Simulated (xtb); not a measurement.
xtb input:

```bash
xtb mol.xyz --gfnff --opt tight --chrg 0 --uhf 1
```
mol.xyz:
```
4

N      0.67821943     0.21322225     0.19325834
C     -0.46105180    -0.14494793    -0.13137652
H     -0.64365366    -1.11460559    -0.61374944
H     -1.33757157     0.49173741     0.04920014
```

Question: Which total energy does the run end on?

Answer: -0.69929 Eh (GFN-FF).
